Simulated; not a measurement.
Reactions of `CN[SiH2]N`.

Gas-phase electronic energies from the program, PBE0-D4/def2-TZVP geometries. CCSD(T)/CBS adds triple-zeta CCSD(T) − MP2 to the extrapolated MP2 energy (def2 sets, frozen cores). This one scheme is used for every species. def2 core potentials past Kr. For Ga, Sn, Te outer-core shells are correlated without core-valence functions, which leaves a few kJ/mol of doubt a bond. Scalar relativity is left out up to krypton. Each species was taken in one conformer, which may not be the lowest.

Problem. Order these by ΔE at CCSD(T)/CBS, lowest first. (Estimate.)
A. `CN[SiH2]N` + `B[SiH2]Cl` → `N[SiH2][SiH2]Cl` + `BNC`
B. `CN[SiH2]N` + `N[SiH](O)[SnH3]` → `N[SiH2][SiH](N)O` + `C[NH][SnH3]`
C. `CN[SiH2]N` + CH₃NH₂ → `CN[SiH2]NC` + NH₃
D. `CN[SiH2]N` + `O=CO` → `N[SiH2]OC=O` + CH₃NH₂
E. `CN[SiH2]N` + `C[B]([GaH2])[TeH]` → `CN[SiH2][GaH2]` + `CB(N)[TeH]`
F. `CN[SiH2]N` + `N[SiH](S)Cl` → `N[SiH2]S[SiH](N)Cl` + CH₃NH₂
G. `CN[SiH2]N` + `C[O][Al]([OH])[F]` → `C[O][Al]([F])[O]C` + `N[SiH2]N`
H. `CN[SiH2]N` + `FC(F)=[CH][AlH2]` → `CN[SiH2][AlH2]` + `NC=C(F)F`

Solution. A (-26.6 kcal/mol), E (-15.5 kcal/mol), D (-9.0 kcal/mol), F (-3.6 kcal/mol), C (-1.0 kcal/mol), G (+6.2 kcal/mol), B (+25.4 kcal/mol), H (+42.7 kcal/mol).

Largest T1 diagnostic: 0.016, for `O=CO`.

Wall times of runs on species here: PBE0-D4/def2-TZVP vibrational analysis (17 runs), 7.5 s to 4 min each. They ran on 2 to 4 threads of various AMD EPYC, Arm Neoverse and Intel Xeon processors (where recorded), plus one NVIDIA H100 GPU for one of the runs. Some shared hosts and GPUs; development build.
